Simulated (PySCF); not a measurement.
PySCF was given this input:
```python
from pyscf import gto, scf, dft, solvent

mol = gto.M(
    atom='''
C    -0.46891078    0.31035098   -0.08089819
N     0.61948968   -0.22459892    0.07286548
H    -1.52296309   -0.28991338   -0.02466928
''',
    basis='6-31+g*',
    charge=-1,
    spin=1,
    verbose=3,
)

mf = dft.UKS(mol)
mf.xc = 'm062x'
mf = mf.PCM()
mf.with_solvent.method = 'IEF-PCM'
mf.with_solvent.eps = 4.7113
mf.kernel()
mf.analyze()
```

Task: What does this run give for the total energy, number of basis functions, <S^2>, HOMO energy, nuclear repulsion energy?

Result: 
The total energy is -93.4247 Eh. The number of basis functions is 38 and the <S^2> is 0.756. The HOMO energy comes out as -3.10 eV and the nuclear repulsion energy comes out as 22.5219 Eh.

These values belong to the state on which the SCF converged, which isn't shown to be the lowest.
